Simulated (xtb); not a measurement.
C5H14NSi, doublet, at a GFN2-xTB geometry, atoms displaced at random by about 0.1 Å a coordinate. Base run: GFN2-xTB (xtb).

xtb was given this input:
```
$ xtb mol.xyz --gfn 2 --uhf 1 --opt --json

# file mol.xyz
21

C      1.86344395    -0.49288399     1.01401609
N      1.16658997     0.14435253     0.01676034
C      2.03149917     0.49118483    -1.18669086
Si    -0.44709625    -0.03970576     0.08214241
C     -1.22957570     1.22753991    -1.22579617
C     -0.99161570     0.45738456     1.64537958
C     -1.25385750    -1.63440871    -0.36739610
H      1.41623227    -0.79263203     2.04072264
H      3.09607323    -0.27541957     1.08569302
H      2.81087351     1.28798193    -0.79984847
H      1.51053247     1.17080326    -1.97141714
H      2.45024404    -0.17720052    -1.52937665
H     -0.80169331     2.29839765    -1.07676340
H     -1.03006947     0.79095396    -2.26053892
H     -2.30808495     1.53892376    -1.25246427
H     -0.90406711    -0.39271214     2.60756871
H     -2.10695218     0.67019779     1.72338128
H     -0.79640702     1.41400271     2.25140147
H     -1.01059742    -2.18710836    -1.35809410
H     -0.64618159    -2.48479380     0.21343055
H     -2.37081245    -1.81630442    -0.48364129
```

Variants of this job, named by their change:

| change | ΔE vs base (kJ/mol) | optimiser steps |
|---|---|---|
| base | 0.00 | 12 |
| opt level = tight | -0.01 | 14 |
| opt level = crude | 0.49 | 6 |
| alpb = cs2 | -26.3 | 12 |
| engine = lbfgs | 0.00 | - |
| engine = inertial | 0.12 | - |
| opt level = vtight | -0.03 | 26 |
| opt level = loose | 0.05 | 9 |
| opt level = lax | 0.02 | 10 |
| alpb = benzene | -28.0 | 12 |
